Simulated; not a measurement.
C2HCl3, charge -1, doublet, geometry from GFN2-xTB (a state made from the parent by changing its charge; the spin is typed, not shown lowest) (a gas-phase anion, which may not be bound at this level).

Input for the program:
Input:
```yaml
crystal:
  periodic: [false, false, false]
  atoms:
    - {symbol: Cl, position_ang: [2.22611663, 0.55357703, 0.15462765]}
    - {symbol: C, position_ang: [0.96945753, -0.61913108, -0.06209815]}
    - {symbol: C, position_ang: [-0.26929125, -0.35778945, 0.36819423]}
    - {symbol: Cl, position_ang: [-1.12701225, 1.49269630, -0.33717137]}
    - {symbol: Cl, position_ang: [-1.42499971, -1.61107533, 0.10439553]}
    - {symbol: H, position_ang: [1.33922314, -1.53684296, -0.50805756]}
basis:
  gaussian:
    orbitals: STO-3G
hamiltonian:
  xc: {name: B2GP-PLYP}
total_charge: -1
magnetization: {spin_polarized: true, initial_magnetization: 1}
```

Problem. What does this run give for the total energy, number of basis functions, MP2 correlation energy (before the functional's scaling), SCF-reference <S^2>?

Solution. 
```
Quantity                           Value
-------------------------  -------------
total energy               -1440.4973 Eh
number of basis functions             38
MP2 correlation energy        -0.1468 Eh
SCF-reference <S^2>                0.759
```

The MP2 correlation energy is unscaled; B2GP-PLYP adds 0.36 of it to the total energy. A gas-phase anion may not be bound at this level; its values then depend on the basis.
